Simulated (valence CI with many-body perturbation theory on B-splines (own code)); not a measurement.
# Mc CI: electric-dipole lines

Computed by configuration interaction combined with many-body perturbation theory (CI+MBPT): five valence electrons over a frozen Dirac-Fock core [Ne], radial functions for each j: 11 s, 11 p, 10 d, 8 f, 5 g, 2 h, with the one-electron correlation potential Σ1, the two-electron term Σ2, the three-electron term Σ3, Breit, model QED; selected CI, second order for the rest, scaled by the run's own slope (own B-spline code, finite nucleus).

The last digits are not significant, and no measured levels were compared; by estimate large intervals hold to a few tenths of a per cent, small ones and those within an open d or f shell to about a per cent. Among the levels kept, up to 4000 cm⁻¹ of a level comes from second order outside the variational space, and about a tenth of that is noise between levels of different J, which matters for small intervals. The start configuration was taken from a lighter ion of the sequence.

Lines 51 to 100 of 534 in falling wavelength, among levels below 8663.3 eV, chosen from the strongest by gf and those to the six lowest levels. Wavelengths and rates use the calculated energies. Electric multipoles are in the length gauge, E1 and E2 with the static RPA response of the core. Weak lines are less certain than strong ones. Lines between different terms over intervals too small for the method are left out, as are lines whose strength nearly cancels. The highest levels of a list are the least certain.

Levels are named by their leading jj configuration (3d3/2^4 stands for four electrons in 3d with j = 3/2), which in mixed levels can hold well under half, so a name can repeat and another be missing. Letters in brackets count levels of one name in rising energy.

```
λ vac (nm)                               Upper                               Lower   A (s⁻¹)  log gf  Branch %
     1.211          (3s^2 3p1/2 3d5/2^2) J=5/2  (3s^2 3p1/2 3p3/2 3d5/2) J=3/2 [b]  2.20e+12   -0.54      25.5
     1.211  (3s^2 3p3/2 3d3/2 3d5/2) J=3/2 [a]          (3s^2 3p3/2^2 3d3/2) J=1/2  1.11e+12   -1.01       0.3
     1.206  (3s 3p1/2^2 3p3/2 3d5/2) J=3/2 [a]  (3s^2 3p1/2 3p3/2 3d3/2) J=3/2 [a]  1.27e+12   -0.96       7.1
     1.205  (3s^2 3p1/2 3p3/2 3d5/2) J=5/2 [a]          (3s^2 3p1/2 3p3/2^2) J=5/2  1.93e+12   -0.60      65.7
     1.202  (3s^2 3p1/2 3d3/2 3d5/2) J=7/2 [a]      (3s^2 3p1/2 3p3/2 3d3/2) J=7/2  8.81e+11   -0.82      10.9
     1.200  (3s 3p1/2 3p3/2^2 3d5/2) J=3/2 [b]            (3s 3p1/2 3p3/2^3) J=5/2  1.99e+12   -0.77       2.5
     1.199          (3s 3p1/2^2 3d5/2^2) J=7/2  (3s^2 3p1/2 3d3/2 3d5/2) J=5/2 [a]  2.57e+12   -0.35      31.4
     1.198          (3s 3p1/2^2 3d5/2^2) J=9/2  (3s 3p1/2^2 3p3/2 3d5/2) J=7/2 [a]  4.28e+12   -0.04      56.0
     1.198  (3s^2 3p1/2 3d3/2 3d5/2) J=5/2 [c]  (3s^2 3p1/2 3p3/2 3d3/2) J=3/2 [c]  3.82e+12   -0.31       0.8
     1.197          (3s 3p1/2^2 3d5/2^2) J=3/2  (3s 3p1/2^2 3p3/2 3d5/2) J=3/2 [b]  1.16e+12   -1.00      13.0
     1.196  (3s 3p1/2^2 3d3/2 3d5/2) J=3/2 [b]  (3s 3p1/2^2 3p3/2 3d3/2) J=1/2 [b]  1.13e+12   -1.01      24.6
     1.194          (3s 3p1/2^2 3d5/2^2) J=3/2      (3s 3p1/2^2 3p3/2 3d5/2) J=1/2  1.75e+12   -0.83      19.6
     1.193  (3s^2 3p1/2 3p3/2 3d5/2) J=3/2 [a]          (3s^2 3p1/2 3p3/2^2) J=3/2  2.52e+12   -0.67      76.3
     1.193  (3s^2 3p3/2 3d3/2 3d5/2) J=5/2 [a]          (3s^2 3p3/2^2 3d3/2) J=5/2  1.76e+12   -0.65       0.7
     1.191          (3s^2 3p1/2 3d5/2^2) J=5/2  (3s^2 3p1/2 3p3/2 3d5/2) J=7/2 [b]  1.08e+12   -0.86      12.5
     1.189  (3s 3p1/2^2 3d3/2 3d5/2) J=5/2 [b]  (3s 3p1/2^2 3p3/2 3d3/2) J=3/2 [b]  1.88e+12   -0.62      42.3
     1.186  (3s^2 3p1/2 3p3/2 3d5/2) J=5/2 [a]          (3s^2 3p1/2 3p3/2^2) J=3/2  8.06e+11   -0.99      27.4
     1.186  (3s^2 3p3/2 3d3/2 3d5/2) J=7/2 [b]          (3s^2 3p3/2^2 3d3/2) J=7/2  2.81e+12   -0.32       1.3
     1.186      (3s 3p1/2^2 3p3/2 3d5/2) J=5/2          (3s 3p1/2^2 3p3/2^2) J=5/2  2.74e+12   -0.46      11.9
     1.185  (3s 3p1/2 3p3/2^2 3d5/2) J=5/2 [a]        (3s 3p1/2 3p3/2^3) J=3/2 [a]  8.27e+11   -0.98       1.4
     1.185  (3s^2 3p3/2 3d3/2 3d5/2) J=3/2 [b]      (3s^2 3p3/2^2 3d3/2) J=3/2 [b]  3.27e+12   -0.56       1.2
     1.184  (3s 3p1/2^2 3d3/2 3d5/2) J=7/2 [b]          (3s^2 3p1/2 3d3/2^2) J=5/2  1.80e+12   -0.52      40.6
     1.184      (3s 3p1/2^2 3d3/2 3d5/2) J=1/2  (3s 3p1/2^2 3p3/2 3d3/2) J=1/2 [b]  2.66e+12   -0.95      55.5
     1.183          (3s^2 3p1/2^2 3d5/2) J=5/2          (3s^2 3p1/2^2 3p3/2) J=3/2  4.02e+12   -0.30     100.0
     1.182  (3s^2 3p1/2 3p3/2 3d5/2) J=3/2 [b]          (3s^2 3p1/2 3p3/2^2) J=1/2  3.89e+12   -0.49      81.6
     1.181  (3s^2 3p1/2 3d3/2 3d5/2) J=7/2 [a]  (3s^2 3p1/2 3p3/2 3d3/2) J=5/2 [a]  3.22e+12   -0.27      39.9
     1.181  (3s^2 3p1/2 3d3/2 3d5/2) J=5/2 [b]  (3s^2 3p1/2 3p3/2 3d3/2) J=3/2 [b]  3.04e+12   -0.42      11.8
     1.180  (3s 3p1/2 3p3/2^2 3d5/2) J=1/2 [c]            (3s 3p1/2 3p3/2^3) J=1/2  2.77e+12   -0.94       2.7
     1.179      (3s^2 3p1/2 3p3/2 3d5/2) J=1/2          (3s^2 3p1/2 3p3/2^2) J=1/2  4.54e+12   -0.72      79.8
     1.178      (3s^2 3p1/2 3d3/2 3d5/2) J=9/2      (3s^2 3p1/2 3p3/2 3d3/2) J=7/2  4.04e+12   -0.08      98.9
     1.178  (3s 3p1/2^2 3d3/2 3d5/2) J=7/2 [a]  (3s 3p1/2^2 3p3/2 3d3/2) J=5/2 [a]  3.26e+12   -0.27      82.3
     1.177          (3s 3p1/2^2 3d5/2^2) J=5/2  (3s 3p1/2^2 3p3/2 3d5/2) J=3/2 [a]  9.09e+11   -0.95      10.7
     1.177  (3s^2 3p1/2 3p3/2 3d5/2) J=5/2 [b]          (3s^2 3p1/2 3p3/2^2) J=5/2  1.18e+12   -0.83      15.4
     1.176      (3s 3p1/2^2 3p3/2 3d5/2) J=1/2          (3s 3p1/2^2 3p3/2^2) J=1/2  3.63e+12   -0.82      73.3
     1.176          (3s 3p1/2^2 3d5/2^2) J=7/2  (3s 3p1/2^2 3p3/2 3d5/2) J=7/2 [b]  1.82e+12   -0.52      22.3
     1.174  (3s^2 3p1/2 3d3/2 3d5/2) J=3/2 [a]  (3s^2 3p1/2 3p3/2 3d3/2) J=3/2 [b]  2.21e+12   -0.74      22.8
     1.174  (3s 3p1/2^2 3d3/2 3d5/2) J=5/2 [a]  (3s 3p1/2^2 3p3/2 3d3/2) J=3/2 [a]  3.23e+12   -0.40      78.9
     1.174  (3s 3p1/2 3p3/2^2 3d5/2) J=3/2 [d]        (3s 3p1/2 3p3/2^3) J=3/2 [b]  4.40e+12   -0.44       2.5
     1.173  (3s^2 3p1/2 3d3/2 3d5/2) J=3/2 [a]  (3s^2 3p1/2 3p3/2 3d3/2) J=1/2 [a]  1.34e+12   -0.96      13.8
     1.173  (3s 3p1/2^2 3p3/2 3d5/2) J=3/2 [b]          (3s 3p1/2^2 3p3/2^2) J=1/2  2.90e+12   -0.62       5.5
     1.172  (3s 3p1/2 3p3/2^2 3d5/2) J=3/2 [a]        (3s 3p1/2 3p3/2^3) J=3/2 [a]  3.60e+12   -0.53       4.8
     1.172  (3s^2 3p1/2 3d3/2 3d5/2) J=3/2 [b]  (3s^2 3p1/2 3p3/2 3d3/2) J=1/2 [b]  3.02e+12   -0.60       0.7
     1.172  (3s^2 3p3/2 3d3/2 3d5/2) J=1/2 [b]      (3s^2 3p3/2^2 3d3/2) J=3/2 [b]  3.93e+12   -0.79       1.7
     1.172  (3s 3p1/2^2 3p3/2 3d5/2) J=7/2 [a]          (3s 3p1/2^2 3p3/2^2) J=5/2  4.44e+12   -0.14      63.7
     1.171  (3s 3p1/2 3p3/2^2 3d5/2) J=5/2 [d]            (3s 3p1/2 3p3/2^3) J=5/2  4.17e+12   -0.29       6.6
     1.171  (3s 3p1/2^2 3d3/2 3d5/2) J=3/2 [b]  (3s 3p1/2^2 3p3/2 3d3/2) J=3/2 [b]  2.01e+12   -0.78      44.0
     1.170  (3s 3p1/2 3p3/2^2 3d5/2) J=5/2 [b]        (3s 3p1/2 3p3/2^3) J=3/2 [a]  3.83e+12   -0.33       4.8
     1.169  (3s^2 3p1/2 3d3/2 3d5/2) J=5/2 [a]  (3s^2 3p1/2 3p3/2 3d3/2) J=3/2 [a]  4.55e+12   -0.25      30.5
     1.169  (3s^2 3p1/2 3d3/2 3d5/2) J=5/2 [b]  (3s^2 3p1/2 3p3/2 3d3/2) J=5/2 [a]  1.21e+12   -0.83       4.7
     1.168  (3s^2 3p3/2 3d3/2 3d5/2) J=5/2 [d]      (3s^2 3p3/2^2 3d3/2) J=3/2 [b]  3.65e+12   -0.35       1.1
```

How does gf follow from A for the line at 1.170 nm?

gf = 1.4992 × (2J+1)_upper × A / σ², with σ = 8547823 cm⁻¹ and 2J+1 = 6: gf = 0.472.

Cost: the run behind this took 2.8 min of wall time on one thread of Arm Neoverse V1. The host was shared with other jobs, which can slow a run.
